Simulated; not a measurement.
Values are calculated unless marked as measured or tabulated.
The mean radii <r> (bohr) of the occupied orbitals of an atom or ion are listed with their occupations. Code: a radial shooting solver on a logarithmic mesh with Libxc functionals. Model: Dirac Kohn-Sham, PBE, spin-unpolarised, spherical densities, finite nucleus; Fermi nuclear charge, rms radius of each element as measured or else 0.836 A^(1/3) + 0.57 fm.

| orbital | occ. | <r> |
|---|---|---|
| 1s1/2 | 2 | 0.01088 |
| 2s1/2 | 2 | 0.04470 |
| 2p1/2 | 2 | 0.03523 |
| 2p3/2 | 4 | 0.04757 |
| 3s1/2 | 2 | 0.1176 |
| 3p1/2 | 2 | 0.1093 |
| 3p3/2 | 4 | 0.1313 |
| 3d3/2 | 4 | 0.1122 |
| 3d5/2 | 6 | 0.1184 |
| 4s1/2 | 2 | 0.2528 |
| 4p1/2 | 2 | 0.2488 |
| 4p3/2 | 4 | 0.2898 |
| 4d3/2 | 4 | 0.2820 |
| 4d5/2 | 6 | 0.2933 |
| 4f5/2 | 6 | 0.2738 |
| 4f7/2 | 8 | 0.2791 |
| 5s1/2 | 2 | 0.5067 |
| 5p1/2 | 2 | 0.5181 |
| 5p3/2 | 4 | 0.6018 |
| 5d3/2 | 4 | 0.6469 |
| 5d5/2 | 6 | 0.6740 |
| 6s1/2 | 2 | 1.081 |
| 6p1/2 | 2 | 1.174 |
| 6p3/2 | 4 | 1.411 |
| 5f5/2 | 6 | 0.8485 |
| 5f7/2 | 8 | 0.8713 |
| 6d3/2 | 2 | 1.843 |

Name the element and its charge. Open shells, if any, fill j = l - 1/2 first.

Answer. Z = 106, seaborgium, charge +4: Sg4+ in [Rn] 5f14 6d2. The 1s radius gives Z: for a bare nucleus <r> = (2 gamma + 1)/(2Z) with gamma = sqrt(1 - (Z/c)^2), 0.0107 bohr for Z = 106, and screening makes it slightly larger (0.01088 here). The occupations add up to 102, and the charge is Z minus that.

Cost: the run behind this took 0.21 s of wall time on one thread (processor not recorded).
